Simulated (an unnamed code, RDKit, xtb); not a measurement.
Species: C4H9N (charge 0, singlet). SMILES: NC1CCC1

Atoms: C1, C2, C3, C4, N5, H6, H7, H8, H9, H10, H11, H12, H13, H14. Bonds: C1-C2, C1-C4, C1-H6, C1-H7, C2-C3, C2-H8, C2-H9, C3-C4, C3-N5, C3-H10, C4-H11, C4-H12, N5-H13, N5-H14.

Optimised bond lengths (Å) and angles (degrees) at several levels: GFN-FF with xtb; MMFF94 with RDKit; UFF with RDKit; GFN1-xTB with xtb; GFN2-xTB with xtb; B3LYP-D3(BJ)/def2-TZVP with the unnamed code.

| coordinate | GFN-FF | MMFF94 | UFF | GFN1-xTB | GFN2-xTB | B3LYP-D3(BJ)/def2-TZVP |
|---|---|---|---|---|---|---|
| C1-C2 | 1.546 | 1.546 | 1.523 | 1.541 | 1.536 | 1.549 |
| C1-H6 | 1.099 | 1.096 | 1.112 | 1.092 | 1.088 | 1.090 |
| C1-H7 | 1.100 | 1.093 | 1.112 | 1.091 | 1.088 | 1.089 |
| C2-C3 | 1.549 | 1.544 | 1.525 | 1.542 | 1.540 | 1.545 |
| C2-H8 | 1.097 | 1.097 | 1.113 | 1.091 | 1.087 | 1.091 |
| C3-N5 | 1.462 | 1.456 | 1.461 | 1.455 | 1.447 | 1.455 |
| C3-H10 | 1.105 | 1.094 | 1.114 | 1.102 | 1.103 | 1.099 |
| N5-H13 | 1.012 | 1.019 | 1.046 | 1.014 | 1.015 | 1.015 |
| C2-C1-C4 | 89.1 | 87.2 | 90.2 | 90.0 | 89.4 | 88.3 |
| C2-C1-H6 | 113.5 | 113.8 | 112.6 | 113.5 | 112.7 | 112.0 |
